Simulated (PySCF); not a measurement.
## Static response to an electric field

Compound: C₃H₈O₂S₂Si.
Geometry (GFN2-xTB, Å), atoms numbered from 1 in this order:
```
atom  x, y, z in Å
C1    -2.2851    0.9037    0.7627
S2    -2.4034   -0.2832   -0.6064
C3    -0.9894   -1.3206   -0.1949
O4     0.1898   -0.5639   -0.3976
C5     1.3665   -1.1509   -0.1522
S6     1.5266   -2.6765    0.3800
O7     2.3774   -0.3648   -0.3796
Si8    2.2719    1.2107   -0.9163
H9    -3.0921    1.6160    0.6311
H10   -2.3998    0.3780    1.7062
H11   -1.3272    1.4119    0.7114
H12   -1.0499   -1.6557    0.8463
H13   -1.0080   -2.1907   -0.8575
H14    1.5669    1.9847    0.1027
H15    3.6954    1.4791   -1.0010
H16    1.5529    1.2309   -2.1837
```

Level: B3LYP/def2-SVPD (PySCF), static field, nuclei fixed, core orbitals frozen in the response. The polarisability tensor in these axes (au):

```
x   124.85  -6.56  -0.59
y    -6.56 126.53  -6.77
z    -0.59  -6.77  93.65
```

Give the principal values, the mean and the anisotropy Δα = √{½[(α1 − α2)² + (α2 − α3)² + (α1 − α3)²]}.

Principal values 92.21, 119.93 and 132.89 au; mean 115.01 au = 17.04 Å³ = 18.96 × 10⁻⁴⁰ C²·m²/J; Δα = 36.00 au (31 % of the mean).

What is the dipole moment, and where does it point?

(-1.03, 3.38, 0.11) D, 3.54 D in size, pointing from the negative to the positive side. Measured along this direction, the outermost atoms are S6 at the negative end and H9 at the positive end.

How large is μ²/3kT at 273 K beside α?

In Gaussian units μ²/3kT = 110.63 Å³ against 17.04 Å³, a ratio of 6.49; the Debye molar polarisation (4π/3)N_A(α + μ²/3kT) is 322.1 cm³/mol, leaving out the vibrational part.

Rayleigh depolarisation ratio (linearly polarised light, static tensor)?

ρ = 3Δα²/(45ᾱ² + 4Δα²) = 3887.6/(595218 + 5183.4) ≈ 0.00647.

Give the eigenvalues of the traceless quadrupole moment Θ = ½Σq(3rr − r²1), origin at the centre of nuclear charge.

-13.79, 5.01, 8.78 D·Å. The values depend on the origin, since the dipole doesn't vanish. The electronic extent ⟨r²⟩ about the same centre is 2023 bohr², a root-mean-square distance of 2.54 Å for the 88 electrons.

The structure is a single GFN2-xTB conformer in the gas phase; no vibrational or solvent corrections.

Time and hardware: the TDDFT B3LYP/def2-SVPD run behind this (16 atoms in its input) needed 1.7 min of wall time on one thread of Arm Neoverse N1, with a peak memory of 1 GiB. The host was shared, so the time is rough.
